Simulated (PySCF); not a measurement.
Ga(H)2(F)(NH3) (FGaH5N), SMILES N.[F][GaH2] (of its parts, which are bonded in the computed structure), neutral, multiplicity 1.

Coordinates come from a PBE0-D3(BJ)/def2-SVP optimisation.

Calculation: PySCF with C-PCM-B3LYP/def2-SVP.

The values are the electrostatic part of the solvation free energy, E(continuum) − E(gas) at the gas-phase geometry, in a cavity of scaled van der Waals radii (PySCF's table); cavitation and dispersion terms are not included. A continuum can't describe solvent molecules that bind to the metal. In vacuum the orbital gap is 7.43 eV. The dipole moment in vacuum is 5.37 D.

Computed values in water (ε = 78.36), benzene (ε = 2.27), dimethylsulfoxide (ε = 46.83):
| solvent | ε | ΔG(elec) (kcal/mol) | dipole (D) | gap (eV) |
|---|---|---|---|---|
| water | 78.36 | -12.8 | 6.39 | 8.27 |
| benzene | 2.27 | -6.8 | 5.90 | 8.02 |
| dimethylsulfoxide | 46.83 | -12.6 | 6.38 | 8.27 |
